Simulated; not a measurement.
Input (CCSD(T)/aug-cc-pVDZ):

Input:
```yaml
crystal:
  periodic: [false, false, false]
  atoms:
    - {symbol: C, position_ang: [-1.79943925, -0.19554981, -0.30553247]}
    - {symbol: C, position_ang: [-0.51248260, -0.03502748, 0.50256221]}
    - {symbol: C, position_ang: [0.78164241, 0.06731417, -0.37023331]}
    - {symbol: O, position_ang: [1.90548821, 0.20653768, 0.30822573]}
    - {symbol: H, position_ang: [-1.75734433, -1.09873935, -0.92416679]}
    - {symbol: H, position_ang: [-1.93721244, 0.65229267, -0.98554235]}
    - {symbol: H, position_ang: [-2.69584437, -0.26564432, 0.32170343]}
    - {symbol: H, position_ang: [-0.55987408, 0.86668066, 1.12501284]}
    - {symbol: H, position_ang: [-0.38022345, -0.88223410, 1.18631418]}
    - {symbol: H, position_ang: [0.54328338, 0.91190750, -1.10595370]}
    - {symbol: H, position_ang: [0.72498623, -0.85698583, -1.04395209]}
basis:
  gaussian:
    orbitals: aug-cc-pVDZ
total_charge: -1
magnetization: {spin_polarized: false}
correlation: {method: ccsd_t, electrons: outside_noble_gas}
output: {forces: true}
```

Output:

```
Functional definition: HF
integrals: 0.47 GiB planned
1520 factors; integrals over basis functions are off by at most 7.1e-4 eV
mean field: 0.68 GiB planned
mean field evaluation 1: about -5235.6888 eV, gradient 3.2e1 eV
mean field evaluation 2: about -5235.7034 eV, gradient 3.2e1 eV
mean field evaluation 4: about -5238.4971 eV, gradient 5.1e0 eV
mean field evaluation 8: about -5238.5676 eV, gradient 2.7e-1 eV
mean field evaluation 16: about -5238.4785 eV, gradient 5.1e0 eV
mean field -5238.56796183 eV, -192.5138217682 hartree, gradient 9.5e-6 eV, S^2 0.000000; 0 other end points of the search recorded, 0 dependent functions left out
4 core orbitals not correlated
reference -5238.56796183 eV, -192.5138217682 hartree; 13, 13 occupied and 138, 138 virtual orbitals, 1520 factors
densities: 3.01 GiB planned
second order -18.39880937 eV of doubles, -0.00000000 eV of singles
coupled cluster: 1.56 GiB planned
cycle   1  -18.87106436 eV  change   -4.7e-1 eV  update   1.2e-1
cycle   2  -19.33462158 eV  change   -4.6e-1 eV  update   4.4e-2
cycle   3  -19.49996751 eV  change   -1.7e-1 eV  update   2.9e-2
cycle   4  -19.52009084 eV  change   -2.0e-2 eV  update   1.0e-2
cycle   5  -19.51345460 eV  change    6.6e-3 eV  update   7.1e-3
cycle   6  -19.51229712 eV  change    1.2e-3 eV  update   3.7e-3
cycle   7  -19.51298926 eV  change   -6.9e-4 eV  update   2.1e-3
cycle   8  -19.51302717 eV  change   -3.8e-5 eV  update   1.2e-3
cycle   9  -19.51278503 eV  change    2.4e-4 eV  update   5.6e-4
cycle  10  -19.51301026 eV  change   -2.3e-4 eV  update   3.0e-4
cycle  11  -19.51308655 eV  change   -7.6e-5 eV  update   1.8e-4
cycle  12  -19.51301548 eV  change    7.1e-5 eV  update   1.0e-4
cycle  13  -19.51293695 eV  change    7.9e-5 eV  update   5.2e-5
cycle  14  -19.51293856 eV  change   -1.6e-6 eV  update   2.6e-5
cycle  15  -19.51292128 eV  change    1.7e-5 eV  update   1.3e-5
cycle  16  -19.51291094 eV  change    1.0e-5 eV  update   6.2e-6
perturbative correction -0.68920616 eV, -0.0253278591 hartree
the calculation of the forces begins
Total energy: -5258.77007892 eV, -193.2562358778 hartree
Atom 0 at    -1.799439    -0.195550    -0.305532 Å, force     0.088477     0.008439    -0.018517 eV/Å
Atom 1 at    -0.512483    -0.035027     0.502562 Å, force     0.139276     0.010901    -0.097164 eV/Å
Atom 2 at     0.781642     0.067314    -0.370233 Å, force    -1.102410    -0.135099    -0.623612 eV/Å
Atom 3 at     1.905488     0.206538     0.308226 Å, force     1.224468     0.150212     0.697073 eV/Å
Atom 4 at    -1.757344    -1.098739    -0.924167 Å, force     0.011018    -0.401386    -0.261934 eV/Å
Atom 5 at    -1.937212     0.652293    -0.985542 Å, force    -0.068849     0.376128    -0.289186 eV/Å
Atom 6 at    -2.695844    -0.265644     0.321703 Å, force    -0.355623    -0.026648     0.281925 eV/Å
Atom 7 at    -0.559874     0.866681     1.125013 Å, force    -0.022351     0.401681     0.257727 eV/Å
Atom 8 at    -0.380223    -0.882234     1.186314 Å, force     0.057843    -0.379009     0.285091 eV/Å
Atom 9 at     0.543283     0.911907    -1.105954 Å, force    -0.005863     0.191491    -0.122505 eV/Å
Atom 10 at     0.724986    -0.856986    -1.043952 Å, force     0.034014    -0.196710    -0.108898 eV/Å
Dipole moment:    -1.362871    -0.145410    -0.154461 e Å
```
